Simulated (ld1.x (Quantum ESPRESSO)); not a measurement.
## osmium (Os): ultrasoft pseudisation with PBE, scalar-relativistic reference atom.

ld1.x (Quantum ESPRESSO) 7.5 was run on this input:

```
&input
   title='Os', zed=76., rel=1, dft='PBE', iswitch=3,
   config='[Xe] 4f14 5d6 6s2 6p0',
   nld=3, rlderiv=3.65, eminld=-2.0, emaxld=5.0, deld=0.02
 /
 &inputp
   pseudotype=3, tm=.true., lloc=-2, rcloc=1.70,
   nlcc=.false.,
   which_augfun='PSQ', rmatch_augfun=1.10,
   file_pseudopw='Os.UPF', file_wfcaegen='ae.wfc', file_wfcncgen='nc.wfc', file_beta='beta', file_chi='chi', file_wfcusgen='us.wfc'
 /
6
6S  1  0   2.00   0.00  2.20  2.65  0.0
6S  1  0   0.00   1.70  2.20  2.65  0.0
6P  2  1   0.00   0.00  3.00  3.35  0.0
6P  2  1   0.00   1.20  3.00  3.35  0.0
5D  3  2   6.00   0.00  1.20  1.55  0.0
5D  3  2   0.00   0.15  1.20  1.55  0.0
 &test
   configts(1)='5d6 6s2 6p0'
 /
```

Command:

```bash
ld1.x < Os.in > Os.out
```

Resulting log (shortened: banner, matrices, multipoles, cross overlaps and the repeated all-electron block are left out):

```
[... start of the log left out ...]
     s(4S/4S) =  1.000000  <r> =   0.4318  <r2> =    0.2104  r(max) =   0.4042
     s(4P/4P) =  1.000000  <r> =   0.4594  <r2> =    0.2400  r(max) =   0.4250
     s(3D/3D) =  1.000000  <r> =   0.1762  <r2> =    0.0364  r(max) =   0.1450
     s(5S/5S) =  1.000000  <r> =   1.0059  <r2> =    1.1360  r(max) =   0.9110
     s(5P/5P) =  1.000000  <r> =   1.1696  <r2> =    1.5498  r(max) =   1.0323
     s(4D/4D) =  1.000000  <r> =   0.4890  <r2> =    0.2767  r(max) =   0.4357
     s(4F/4F) =  1.000000  <r> =   0.5565  <r2> =    0.3822  r(max) =   0.4042
     s(5D/5D) =  1.000000  <r> =   1.8168  <r2> =    3.9997  r(max) =   1.3590
     s(6S/6S) =  1.000000  <r> =   2.9803  <r2> =   10.1824  r(max) =   2.4763
     s(6P/6P) =  1.000000  <r> =   4.6965  <r2> =   26.2011  r(max) =   3.5582

     ------------------------ End of All-electron run ------------------------

     --------------------- Generating US pseudopotential ---------------------

      Generating local potential from pseudized AE potential:
      Matching radius rcloc =   1.7000
      Enforcing V''(0)=0 (lloc=-2)

      Local pseudo, rcloc= 1.681 Estimated cut-off energy=    11.46 Ry
      Wfc-us  6S rcutus= 2.636  Estimated cut-off energy=     6.54 Ry
      Wfc-us  6S rcutus= 2.636  Estimated cut-off energy=    11.26 Ry
      Wfc-us  6P rcutus= 3.385  Estimated cut-off energy=     6.48 Ry
      Wfc-us  6P rcutus= 3.385  Estimated cut-off energy=    10.12 Ry
      Wfc-us  5D rcutus= 1.559  Estimated cut-off energy=    46.36 Ry
      Wfc-us  5D rcutus= 1.559  Estimated cut-off energy=    47.75 Ry

     Q pseudized with Bessel functions
     Expected ecutrho=     309.9504 due to l1=  2   l2=  2

 %%%%%%%%%%%%%%%%%%%%%%%%%%%%%%%%%%%%%%%%%%%%%%%%%%%%%%%%%%%%%%%%%%%%%%%%%%%%%%
     Error in routine chargeps (1):
     negative rho
 %%%%%%%%%%%%%%%%%%%%%%%%%%%%%%%%%%%%%%%%%%%%%%%%%%%%%%%%%%%%%%%%%%%%%%%%%%%%%%

     stopping ...
```

The run stopped because the spherical valence density built from the smooth waves and the augmentation charge turned negative at some radius.

The run took about 0.17 s on one core of a shared server CPU.
